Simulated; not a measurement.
Coupled-cluster diagnostics for the cluster MgSe2.

Geometry of the singlet (PBE-D4/def2-TZVP):

Cartesian coordinates in Å:
```
Mg -0.003 -0.001 -0.001
Se 0.391 -2.177 0.986
Se -0.388 2.178 -0.986
```

Correlated methods freeze 19 core orbitals; core or outer-core shells of Mg, Se are correlated, in sets that lack core-valence functions. The geometry of the singlet was relaxed on an unsound state (an occupied level 0.55 eV above an empty one). Another isomer (triplet) lies 1.75 eV lower at PBE0-D4/def2-TZVP; other spin states weren't run for this one.

Question: Estimate the CCSD(T) correlation energy, the shares of MP2 and (T), T1 and the reference's ⟨S²⟩ for: charge 0, singlet, own geometry in def2-TZVPP; and the rough time on 4 threads of Arm Neoverse V2 on a shared host.

Answer: 
```
                          state       basis  correlation (eV)  MP2 share (%)  (T) share (%)     T1  ⟨S²⟩ (pure)  wall time                                                            remarks
charge 0, singlet, own geometry  def2-TZVPP           -23.048           92.0            7.6  0.024  0.00 (0.00)       85 s  flagged by the program, large T1 (0.024), restricted SCF unstable
```
Customary marks for T1 are 0.02 (closed shells), 0.045 (open shells) and about 0.05 (3d metals). T1 exceeds 0.02 in 1 of 1 rows and 0.045 in 0; the higher it lies, the less the single-reference result can be trusted.
